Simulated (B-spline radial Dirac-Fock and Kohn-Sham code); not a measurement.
# Magnetic form factor of the 6d shell of Mt

System: atomic meitnerium, configuration [Rn] 5f14 6d6 7s2 7p1 (an excited configuration).

The run's input, task.json:

```json
{"items": [{
  "Z": 109,
  "q": 0,
  "cfg": [[1, 0, 2], [2, 0, 2], [2, 1, 6], [3, 0, 2], [3, 1, 6], [3, 2, 10], [4, 0, 2], [4, 1, 6], [4, 2, 10], [4, 3, 14], [5, 0, 2], [5, 1, 6], [5, 2, 10], [5, 3, 14], [6, 0, 2], [6, 1, 6], [6, 2, 6], [7, 0, 2], [7, 1, 1]],
  "A": 277,
  "rrms": 6.0196,
  "do": ["scatter"],
  "s": [0.0, 0.09, 0.1, 0.13, 0.16, 0.19, 0.24, 0.29, 0.36, 0.44, 0.55, 0.67, 0.83, 1.01, 1.25, 1.53, 1.88, 2.32, 2.85, 3.5, 4.3, 5.29, 6.5],
  "pz": [0, 0.1, 0.13, 0.18, 0.24, 0.32, 0.44, 0.59, 0.79, 1.1, 1.4, 1.9, 2.6, 3.4, 4.6, 6.2, 8.3, 11.0, 15.0, 20.0, 27.0],
  "hv_scatter": [2000, 17479.3, 20000, 30000, 50000, 100000, 200000, 500000]
}]}
```

Launch: `python xray_run.py task.json out`

These are calculated numbers from an atomic code on a B-spline grid; the model is Dirac-Fock densities. ⟨j_K⟩ is the integral of the 6d radial density with the spherical Bessel function j_K(4πsr), s = sin θ/λ.

```tsv
s (Å⁻¹)	⟨j0⟩	⟨j2⟩	⟨j4⟩
0	1.0000	0.0000	0.0000
0.09	0.7832	0.0820	0.0034
0.1	0.7398	0.0972	0.0049
0.13	0.6014	0.1420	0.0120
0.16	0.4622	0.1806	0.0228
0.19	0.3339	0.2084	0.0369
0.24	0.1617	0.2264	0.0637
0.29	0.0486	0.2134	0.0887
0.36	-0.0263	0.1640	0.1115
0.44	-0.0382	0.0969	0.1155
0.55	-0.0099	0.0281	0.0927
0.67	0.0169	-0.0042	0.0550
0.83	0.0226	-0.0053	0.0162
1.01	0.0101	0.0068	-0.0013
1.25	-0.0017	0.0119	0.0001
1.53	-0.0012	0.0057	0.0064
```

Radial moments of the shell: ⟨r²⟩ = 4.119, ⟨r⁴⟩ = 30.17, ⟨r⁶⟩ = 382.6 in powers of bohr.
